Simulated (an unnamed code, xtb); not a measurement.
## Relative energy of two isomers of C3H6BNO

We compare X, `NB(O)C1C=C1`, a singlet, with Y, `COB(C)C#N`, a singlet. Both are isolated molecules in the gas phase, relaxed with PBE0-D3(BJ)/def2-SVP; the shapes shown needn't be the lowest conformers.

X (Å):

```tsv
atom	x (Å)	y (Å)	z (Å)
C	-1.1398	0.7494	-0.4299
C	-1.4845	-0.1265	0.7657
C	-0.2264	0.1343	0.6202
B	-1.1769	0.1216	-1.8766
N	-1.4696	0.8945	-3.0135
O	-0.9182	-1.2168	-2.0416
H	-1.6698	1.8822	-2.9690
H	-1.4958	0.5007	-3.9440
H	-0.7338	-1.6293	-1.1904
H	-1.3520	1.8286	-0.3279
H	-2.2964	-0.5950	1.3164
H	0.8034	0.0477	0.9580
```

Y (Å):

```xyz
12

C     0.5951   -0.1421   -0.6896
C    -0.0834   -1.5679    2.8435
C    -1.6881   -0.1706    1.1623
B    -0.3013   -0.8362    1.4824
N    -2.7180    0.3159    0.9430
O     0.6790   -0.7667    0.5704
H     0.7817   -0.8927   -1.4716
H    -0.3902    0.3205   -0.8578
H     1.3752    0.6303   -0.7550
H    -0.8013   -2.3993    2.9465
H     0.9372   -1.9628    2.9400
H    -0.2906   -0.8879    3.6865
```

Task: Which of the two would you expect CCSD(T)/def2-SVP + ΔMP2/def2-TZVPP electronic energies to favour?

Result: Structure Y; the calculation gives E(Y) − E(X) = −0.990 eV.

How the difference moves with the method:

```tsv
level	geometry	E(Y) − E(X) (eV)	departure from the last row (eV)	job, with rough time for the two
GFN2-xTB	GFN2-xTB	−0.818	+0.172	optimisation
HF/STO-3G	GFN2-xTB	−2.795	−1.805	single point, 0.51 s
r2SCAN-D4/def2-SVP	GFN2-xTB	−0.792	+0.198	single point, 3.7 s
PBE0-D3(BJ)/def2-SVP	PBE0-D3(BJ)/def2-SVP	−0.698	+0.292	optimisation, 37 s
HF/def2-SVP	PBE0-D3(BJ)/def2-SVP	−1.272	−0.282	part of the CCSD(T) run
MP2/def2-SVP	PBE0-D3(BJ)/def2-SVP	−1.063	−0.073	part of the CCSD(T) run
CCSD(T)/def2-SVP	PBE0-D3(BJ)/def2-SVP	−1.124	−0.134	single point
CCSD(T)/def2-SVP + ΔMP2/def2-TZVPP	PBE0-D3(BJ)/def2-SVP	−0.990		single point, 56 s
```

As drawn, Y has 1 C–O, 1 C–B, 1 C≡N, 3 C–H in place of 1 B–N, 2 C–C, 1 C=C, 2 N–H, 1 O–H. Structure X has a 3-membered ring, Y no ring.

None of the levels shown reverses the order. The largest departure from CCSD(T)/def2-SVP + ΔMP2/def2-TZVPP is that of HF/STO-3G, 1.805 eV. The last row adds to CCSD(T) the change of the MP2 difference between the two basis sets, here +0.134 eV, a large step that makes the value less sure.

With thermal terms from frequencies at re-optimised GFN2-xTB minima (ideal gas, soft modes damped towards free rotors, one conformer each, 298.15 K, 1 atm): the zero-point term adds +0.006 eV; ΔH is −0.962 and ΔG −1.027 eV.

The correlated steps freeze 6 core orbitals. Codes used: unnamed code, xtb 6.7.1; the last row on 2 threads of Intel(R) Xeon(R) Processor @ 2.70GHz on a shared host.
